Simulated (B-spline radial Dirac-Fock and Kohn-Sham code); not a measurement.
## Elastic and transport cross sections of darmstadtium for electrons

Method: relativistic (Dirac) partial waves in the static field of the Dirac-Fock atom with Furness-McCarthy exchange, without polarisation or absorption potentials. Computed with a B-spline atomic structure program. σ_tr1 and σ_tr2 weight the cross section with 1 − P₁ and 1 − P₂ of cos θ; "backward" is the share scattered beyond 90°.

```
energy (eV)  σ (a₀²)  σ_tr1 (a₀²)  σ_tr2 (a₀²)  σ/σ_tr1  backward (%)
       9060     4.12        0.273        0.384     15.1           2.1
       9140     4.11        0.270        0.380     15.2           2.1
      10000     3.92        0.239        0.344     16.4           1.9
      14800     3.21        0.140        0.219     22.9           1.2
      16800     3.00        0.117        0.188     25.5           1.1
      17800     2.91        0.108        0.175     26.9           1.0
      20000     2.73       0.0919        0.152     29.7          0.89
      23900     2.48       0.0714        0.121     34.7          0.75
      26500     2.34       0.0616        0.106     38.0          0.68
      30000     2.19       0.0516       0.0903     42.3          0.60
      36400     1.96       0.0391       0.0700     50.2          0.50
      46500     1.71       0.0275       0.0505     62.2          0.40
      50000     1.64       0.0248       0.0458     66.3          0.37
      54700     1.56       0.0217       0.0406     71.8          0.34
      56300     1.54       0.0209       0.0391     73.6          0.33
      59600     1.49       0.0192       0.0362     77.5          0.31
      62400        ?            ?            ?        ?             ?
      67700     1.39       0.0160       0.0305     86.7          0.28
      74400     1.32       0.0139       0.0268     94.3          0.25
      95800     1.15      0.00968       0.0190      118          0.19
     100000     1.12      0.00910       0.0179      123          0.19
     116000     1.04      0.00735       0.0147      141          0.16
     135000    0.958      0.00591       0.0120      162          0.13
     155000    0.894      0.00484      0.00992      185          0.11
     200000    0.793      0.00336      0.00703      236         0.085
     300000    0.669      0.00189      0.00407      355         0.052
```

Problem. Fill in the row for 62.4 keV.

Solution. σ = 1.45 a₀², σ_tr1 = 0.0180 a₀², σ_tr2 = 0.0340 a₀², σ/σ_tr1 = 80.7, backward 0.30 %. The ratio σ/σ_tr1 is roughly the number of elastic collisions that randomise the direction.
